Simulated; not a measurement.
# Worked example: GaH(CH3)2 + Si(CH3)(NH2)3 → GaH(CH3)(NH2) + Si(CH3)2(NH2)2

Gas-phase species: GaH(CH3)2, singlet; Si(CH3)(NH2)3, singlet; GaH(CH3)(NH2), singlet; Si(CH3)2(NH2)2, singlet. The partners trade CH3 for NH2: Ga–CH3 and Si–NH2 bonds give way to Ga–NH2 and Si–CH3.

Shapes, held fixed at every level: PBE0-D4/def2-TZVP. Flexible molecules stand in one conformer, not always the lowest. Programs: an electronic-structure code. Electronic energies: no zero-point or thermal term.

At CCSD(T)/def2-TZVPP; 1 Eh = 2625.50 kJ/mol:

```
       species   energy (Eh)
     GaH(CH3)2  -2003.735117
 Si(CH3)(NH2)3   -496.644448
 GaH(CH3)(NH2)  -2019.799443
Si(CH3)2(NH2)2   -480.580075
```

**Question.** Work out ΔE of the reaction at this level.

**Answer.** 
1. Products less reactants: (-2019.799443) + (-480.580075) − [(-2003.735117) + (-496.644448)] = 0.000047 Eh = +0.1 kJ/mol.

Other levels give -13.9 (CCSD(T)/def2-SVP) to +5.2 kJ/mol (HF/def2-TZVPP). No measured value is set beside it here. Relativity is left out for Ga. Outer-core shells of Ga are correlated, in sets that cover them unevenly. The levels disagree on the sign, so it isn't settled. That is about zero within the method's error.

Time and hardware: 27 timed runs behind this (inputs of 9 to 15 atoms) took 0.95 s to 3 min of wall time each (median 3.6 s), on 2 to 4 threads of Intel Xeon 6975P-C or Intel Xeon at 2.8 GHz (where recorded). Some hosts were shared, so the times are rough. The program was a development build.
